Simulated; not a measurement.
Results at the PBE0-D4/def2-TZVP geometry: LUMO energy (PBE0/def2-TZVPP) 0.23 eV; HOMO–LUMO gap (PBE0/def2-TZVPP) 8.17 eV; size of the dipole moment (PBE/def2-TZVPP) 1.88 D.

Each molecule was computed in one conformer, which needn't be the lowest.

Question: Which molecule gave them?
A. `O=C(O)C(F)(F)F`
B. `CC(C)CC(=O)O`
C. `C#CCC(C)=O`
D. `C=CCC(C)C`

Answer: B. The others give `C#CCC(C)=O`: -0.62, 6.70, 2.24; `C=CCC(C)C`: 0.31, 7.65, 0.46; `O=C(O)C(F)(F)F`: -1.07, 8.13, 2.14.

Wall-clock times of runs on species here: PBE0-D4/def2-TZVP vibrational analysis (2 runs), 97 to 99 s each. They ran on 4 threads of Arm Neoverse V2 or Intel Xeon 6975P-C. Shared hosts; development build.
